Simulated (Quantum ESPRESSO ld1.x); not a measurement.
Lr III, configuration [Rn] 5f14 7s1. Calculated with ld1.x of Quantum ESPRESSO 7.5: Dirac Kohn-Sham, revPBE, spin-unpolarised, spherical densities, point nucleus.

Unscreened Slater integrals over Kohn-Sham orbitals (cm^-1). Large and small components are both included. Empty in this configuration: 6d3/2.

| integral | value |
|---|---|
| F0(7s1/2,7s1/2) | 65889 |
| F0(7s1/2,5f7/2) | 83279 |
| G3(7s1/2,5f7/2) | 4640.6 |
| F0(7s1/2,5f5/2) | 83513 |
| G3(7s1/2,5f5/2) | 4351.7 |
| F0(7s1/2,6p3/2) | 79339 |
| G1(7s1/2,6p3/2) | 11678 |
| F0(7s1/2,6d3/2) | 72501 |
| G2(7s1/2,6d3/2) | 28065 |
| F0(5f7/2,5f7/2) | 199200 |
| F2(5f7/2,5f7/2) | 98325 |
| F4(5f7/2,5f7/2) | 64168 |
| F6(5f7/2,5f7/2) | 47128 |
| F0(5f7/2,5f5/2) | 202390 |
| F2(5f7/2,5f5/2) | 100010 |
| F4(5f7/2,5f5/2) | 65321 |
| G2(5f7/2,5f5/2) | 99807 |
| G4(5f7/2,5f5/2) | 65215 |
| G6(5f7/2,5f5/2) | 47926 |
| F0(5f7/2,6p3/2) | 146000 |
| F2(5f7/2,6p3/2) | 60054 |
| G2(5f7/2,6p3/2) | 35466 |
| G4(5f7/2,6p3/2) | 26556 |
| F0(5f7/2,6d3/2) | 106500 |
| F2(5f7/2,6d3/2) | 32039 |
| G3(5f7/2,6d3/2) | 12790 |
| G5(5f7/2,6d3/2) | 9634.1 |
| F0(5f5/2,5f5/2) | 205730 |
| F2(5f5/2,5f5/2) | 101870 |
| F4(5f5/2,5f5/2) | 66623 |
| F0(5f5/2,6p3/2) | 147120 |
| F2(5f5/2,6p3/2) | 59202 |
| G2(5f5/2,6p3/2) | 33414 |
| G4(5f5/2,6p3/2) | 25260 |
| F0(5f5/2,6d3/2) | 106930 |
| F2(5f5/2,6d3/2) | 31098 |
| G1(5f5/2,6d3/2) | 15354 |
| G3(5f5/2,6d3/2) | 11770 |
| F0(6p3/2,6p3/2) | 125820 |
| F2(6p3/2,6p3/2) | 68710 |
| F0(6p3/2,6d3/2) | 98936 |
| F2(6p3/2,6d3/2) | 47597 |
| G1(6p3/2,6d3/2) | 54862 |
| G3(6p3/2,6d3/2) | 33965 |
| F0(6d3/2,6d3/2) | 84765 |
| F2(6d3/2,6d3/2) | 44381 |

Timing: the calculation behind this took 2.1 s on one thread (processor not recorded).
